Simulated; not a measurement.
Species: neutral meitnerium. Configuration: [Rn] 5f14 6d7 7s1.5 7d0.5 (fractional occupations, a model configuration). Calculated with a radial shooting solver on a logarithmic mesh with Libxc functionals: scalar-relativistic Kohn-Sham, SCAN, spin-polarised, spherical densities, finite nucleus; open shells are filled with parallel spins first (spin-orbit coupling, left out, can overturn this in heavy ions); meta-GGA in the generalised Kohn-Sham scheme; Fermi nuclear charge, rms radius 6.02 fm (estimated from 0.836 A^(1/3) + 0.57 fm).

Unscreened Slater integrals over Kohn-Sham orbitals (eV). They are taken over the spin-up orbitals.

\begin{tabular}{lr}
integral & value \\ \hline
F0(7d,7d) & 1.4996 \\
F2(7d,7d) & 0.82930 \\
F4(7d,7d) & 0.55209 \\
F0(7d,6d) & 1.8900 \\
F2(7d,6d) & 0.068414 \\
F4(7d,6d) & 0.011509 \\
G0(7d,6d) & 0.0052732 \\
G2(7d,6d) & 0.0060268 \\
G4(7d,6d) & 0.0046818 \\
F0(7d,7s) & 1.8873 \\
G2(7d,7s) & 0.0061218 \\
F0(6d,6d) & 12.761 \\
F2(6d,6d) & 6.6813 \\
F4(6d,6d) & 4.4242 \\
F0(6d,7s) & 10.522 \\
G2(6d,7s) & 3.8428 \\
F0(7s,7s) & 9.3906 \\
\end{tabular}

Derived for the open shells (J is the average intra-shell exchange parameter used in DFT+U). 6d: Racah B = F2/49 - 5 F4/441 = 0.08619 eV, C = 35 F4/441 = 0.3511 eV, C/B = 4.07, F4/F2 = 0.662, J = (F2 + F4)/14 = 0.7933 eV. 7d: Racah B = F2/49 - 5 F4/441 = 0.01066 eV, C = 35 F4/441 = 0.04382 eV, C/B = 4.11, F4/F2 = 0.666, J = (F2 + F4)/14 = 0.09867 eV.

Run time: the calculation behind this took 0.67 s (wall time) on one thread (processor not recorded).
